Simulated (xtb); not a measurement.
A geometry relaxed with GFN2-xTB (xtb), charge 0, multiplicity 3:

```xyz
8

C      2.6354    -0.4889    -0.1833
C      1.4445    -0.3772    -0.3995
Si    -0.2832    -0.3593    -0.9285
C     -1.6609     0.3330     0.1940
H      3.6607    -0.5157     0.0446
H     -1.5063    -0.0138     1.2125
H     -2.6404     0.0018    -0.1373
H     -1.6496     1.4202     0.1975
```

Q: Write the SMILES and the bond lengths and angles.

A: `C#C[Si]C`
Bonds (Å): C1–C2 1.216, C1–H5 1.051, C2–Si3 1.807, Si3–C4 1.907, C4–H6 1.087, C4–H7 1.086, C4–H8 1.087. Bond angles (°): C2–C1–H5 175.6, C1–C2–Si3 171.8, C2–Si3–C4 121.5, Si3–C4–H6 109.4, Si3–C4–H7 111.2, Si3–C4–H8 110.9, H6–C4–H7 108.5, H6–C4–H8 108.3, H7–C4–H8 108.4.
